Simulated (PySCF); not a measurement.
**Static response to an electric field**

Ga(CNMe)Me3, C₅H₁₂GaN.
Structure used (PBE0-D3(BJ)/def2-SVP), in Å, numbered top down from 1:
```
atom  x, y, z in Å
Ga1    0.011    0.004   -1.100
C2     0.025   -0.019    1.081
N3     0.006   -0.020    2.244
C4    -0.023   -0.023    3.651
H5     0.486    0.872    4.035
H6     0.483   -0.921    4.032
H7    -1.066   -0.022    4.000
C8     1.976    0.015   -1.452
H9     2.151   -0.015   -2.540
H10    2.485   -0.860   -1.017
H11    2.464    0.925   -1.068
C12   -0.985    1.709   -1.392
H13   -1.057    1.906   -2.475
H14   -0.477    2.576   -0.939
H15   -2.014    1.670   -1.000
C16   -0.982   -1.696   -1.429
H17   -1.987   -1.688   -0.978
H18   -0.443   -2.580   -1.052
H19   -1.116   -1.838   -2.515
```

Level: wB97X-D/def2-SVPD (PySCF), static field, nuclei fixed, core orbitals frozen in the response. The polarisability tensor in these axes (au):

```
x    94.18   0.03  -0.34
y     0.03  94.13  -0.12
z    -0.34  -0.12 116.98
```

Problem. Give the principal values, the mean and the anisotropy Δα = √{½[(α1 − α2)² + (α2 − α3)² + (α1 − α3)²]}.

Solution. Principal values 94.12, 94.18 and 116.99 au; mean 101.76 au = 15.08 Å³ = 16.78 × 10⁻⁴⁰ C²·m²/J; Δα = 22.84 au (22 % of the mean).

Problem. What is the dipole moment, and where does it point?

Solution. (-0.04, -0.05, 7.19) D, 7.19 D in size, pointing from the negative to the positive side. Measured along this direction, the outermost atoms are H9, H19 and H13 at the negative end and H6, H5 and H7 at the positive end.

Problem. Estimate the molar refractivity from the static electronic polarisability.

Solution. Lorentz–Lorenz: R = (4π/3)N_A α = 2.5225 cm³/(mol·Å³) × 15.08 Å³ = 38.0 cm³/mol, in the limit of long wavelengths.

Problem. Find the Langevin capture rate constant for O2+ (31.990 u) meeting this molecule (155.023 u), k = 2.342 × 10⁻⁹ cm³/s × √(α in Å³ / reduced mass in u).

Solution. The reduced mass is 26.52 u, so k = 1.77 × 10⁻⁹ cm³/s. The formula leaves out the permanent dipole, which adds to the capture rate.

Problem. What would n − 1 = 2πNα be for an ideal gas of these molecules at 350 K and 1 atm, electronic part alone?

Solution. N = p/kT = 2.0968 × 10¹⁹ cm⁻³, so n − 1 = 2π × N × 15.08 × 10⁻²⁴ cm³ = 1987 × 10⁻⁶ at long wavelengths.

Problem. Rayleigh depolarisation ratio (linearly polarised light, static tensor)?

Solution. ρ = 3Δα²/(45ᾱ² + 4Δα²) = 1564.8/(466021 + 2086.4) = 0.00334.

Geometry: PBE0-D3(BJ)/def2-SVP; no solvent, vibrations or thermal averaging. The calculation is non-relativistic, for gallium too.

The run behind these numbers computed excited states as well. The run took 4.0 min (grids of density and orbitals included) on an Intel Xeon at 2.50 GHz with one thread, shared host, and the process peaked at 1.4 GiB of memory.
